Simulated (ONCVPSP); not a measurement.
# Logarithmic derivatives: Fr (Z = 87), ONCV

| Quantity | Value |
| --- | --- |
| Element | francium (Fr) |
| Generator | ONCVPSP 4.0.1 |
| Type | optimised norm-conserving Vanderbilt (ONCV) |
| Functional | PBEsol |
| Relativity | scalar-relativistic |
| Frozen core | [Xe] 4f14 5d10 |
| Valence charge | 9 |
| Reference configuration | 6s2 6p6 7p1 |
| Partial waves | 6s: rc 2.00 bohr, ncon 4, nbas 8, qcut 2.5 1/bohr, 1 projector; 6p+7p: rc 3.80 bohr, ncon 4, nbas 7, qcut 2.8 1/bohr, 2 projectors; d scattering state at 0.33 Ha: rc 4.10 bohr, ncon 4, nbas 7, qcut 2.5 1/bohr, 2 projectors, debl 0.4 Ha |
| Local potential | polynomial inside 1.80 bohr (lpopt 5, dvloc0 0 Ha) |
| Core correction | none |

In the d channel the program set the typed energies aside and used 0.050, 0.450 Ha.

The phase is arctan(r·R′/R) of the radial function R(r), unwrapped; energies in Ha, scanned from -3 to 5 Ha. A pole is an energy at which the radial function vanishes at the test radius. The pseudo phase is shifted by a multiple of π to meet the all-electron one at the reference energy, and phase errors are pseudo minus all-electron; the curves can meet again beyond the range given. Levels narrower than the energy grid can be missing from the lists of poles. Where the grid stepped over a known ghost or core level, its pole and its step of π were put in at the level’s energy.

A narrow feature of the pseudo curve, probably an extra level, lies near -1.02 Ha in the s channel; the grid steps over it, so the window and error are not given (n/a).

Problem. For each channel, where are the poles, and over which energies does the pseudopotential scatter like the atom?

Solution.

```json
{"channel": "s", "radius (bohr)": "2.04", "reference energy (Ha)": "-1.10", "poles, all-electron": "0.10", "poles, pseudo": "0.28", "unbroken range about the reference energy with phases within 0.05 rad": "n/a", "phase error 1 Ha above the reference energy (rad)": "n/a"}
{"channel": "p", "radius (bohr)": "3.86", "reference energy (Ha)": "-0.05", "poles, all-electron": "-0.44, 1.20, 3.73", "poles, pseudo": "-0.44, 1.15, 1.99, 4.10", "unbroken range about the reference energy with phases within 0.05 rad": "below 1.4", "phase error 1 Ha above the reference energy (rad)": "-0.006"}
{"channel": "d", "radius (bohr)": "4.17", "reference energy (Ha)": "0.05", "poles, all-electron": "-2.17, 0.23, 1.68, 3.94", "poles, pseudo": "0.23, 1.68, 3.69", "unbroken range about the reference energy with phases within 0.05 rad": "-2.2 to 2.4", "phase error 1 Ha above the reference energy (rad)": "-0.001"}
```

Note: ghosts flagged at negative energy: s at -26.8 eV; no localised positive-energy state flagged. A true bound ghost makes a file unfit for plane-wave use.

Phases in the p channel:

```tsv
E (Ha)	all-electron	pseudo
-2.98	1.447	1.447
-2.76	1.441	1.441
-2.54	1.434	1.434
-2.32	1.426	1.426
-2.10	1.416	1.416
-1.88	1.404	1.404
-1.66	1.388	1.388
-1.44	1.368	1.368
-1.22	1.338	1.338
-1.00	1.288	1.288
-0.78	1.164	1.164
-0.56	-0.623	-0.624
-0.34	-1.729	-1.729
-0.12	-1.951	-1.951
0.10	-2.447	-2.448
0.32	-3.864	-3.867
0.54	-4.407	-4.410
0.76	-4.572	-4.577
0.98	-4.656	-4.663
1.20	-4.713	-4.729
1.42	-4.765	-4.809
1.64	-4.825	-5.195
1.86	-4.923	-7.757
2.08	-5.194	-7.896
2.30	-6.728	-8.003
2.52	-7.524	-8.255
2.74	-7.683	-9.966
2.96	-7.751	-10.712
3.18	-7.791	-10.848
3.40	-7.820	-10.907
3.62	-7.843	-10.943
3.84	-7.865	-10.969
4.06	-7.887	-10.992
4.28	-7.912	-11.013
4.50	-7.945	-11.036
4.72	-7.999	-11.065
4.94	-8.116	-11.107
```

Run time: the ONCVPSP run behind this took 3.9 s (wall time) on one thread (processor not recorded).
